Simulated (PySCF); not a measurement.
Ligand exchange on a metal centre used in film growth or etching (Hf Cl-OCH3). Isolated molecules, 0 K electronic values unless said otherwise. One relaxed conformer stands for each flexible species; it need not be the lowest.

Level of theory: B3LYP-D3(BJ)/def2-TZVP // BP86-D3(BJ)/def2-SVP run with PySCF. B3LYP has the VWN-RPA correlation part, as in Gaussian. 

```tsv
species	charge on the central atom (Mulliken) (e)	HOMO (eV)	coordination number	HOMO–LUMO gap (eV)
0 of 4 Cl replaced by OCH3 ([Hf(Cl)4])	1.22	-9.42	4	6.97
1 of 4 Cl replaced by OCH3 ([Hf(Cl)3(OCH3)])	1.31	-8.85	4	7.20
3 of 4 Cl replaced by OCH3 ([Hf(Cl)(OCH3)3])	1.44	-7.75	4	7.49
```
